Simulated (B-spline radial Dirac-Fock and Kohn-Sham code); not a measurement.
Scattering functions of Pa⁵⁰⁺

System: Pa⁵⁰⁺ in the configuration [Kr] 4d5.

Input of the calculation (task.json; shells as n, l, electrons):

```json
{"items": [{
  "Z": 91,
  "q": 50,
  "cfg": [[1, 0, 2], [2, 0, 2], [2, 1, 6], [3, 0, 2], [3, 1, 6], [3, 2, 10], [4, 0, 2], [4, 1, 6], [4, 2, 5]],
  "A": 231,
  "rrms": 5.6995,
  "do": ["scatter"],
  "s": [0.0, 0.05, 0.06, 0.08, 0.09, 0.12, 0.15, 0.19, 0.24, 0.3, 0.38, 0.47, 0.6, 0.75, 0.94, 1.19, 1.49, 1.88, 2.36, 2.98, 3.75, 4.71, 5.93],
  "pz": [0, 0.1, 0.14, 0.2, 0.29, 0.41, 0.59, 0.83, 1.2, 1.7, 2.4, 3.4, 4.9, 6.9, 9.9, 14.0, 20.0, 29.0, 41.0, 58.0, 82.0],
  "hv_scatter": [1000, 2000, 5000, 10000, 20000, 100000, 200000, 1000000]
}]}
```

Run with: `python xray_run.py task.json out`

The computed values come from a B-spline atomic structure program: Dirac-Fock orbitals of the configuration average with a finite nucleus. f₀ is the Fourier transform of the spherical electron density, S the Waller-Hartree incoherent function, and s = sin θ/λ.

```csv
s (Å⁻¹),f₀,S
0,41.000,0.000
0.05,40.965,0.031
0.06,40.950,0.044
0.08,40.910,0.079
0.09,40.887,0.099
0.12,40.799,0.176
0.15,40.686,0.274
0.19,40.498,0.437
0.24,40.204,0.691
0.3,39.768,1.063
0.38,39.054,1.666
0.47,38.086,2.465
0.6,36.431,3.793
0.75,34.241,5.479
0.94,31.237,7.687
1.19,27.282,10.495
1.49,23.056,13.557
1.88,18.863,17.012
2.36,15.438,20.490
2.98,12.417,23.886
3.75,9.409,27.054
4.71,6.753,30.094
5.93,5.122,32.911
```

f₀ starts at the number of electrons, 41, and has fallen to half at s ≈ 1.73 Å⁻¹. The sum of ⟨r²⟩ over the electrons is 1.905 bohr².
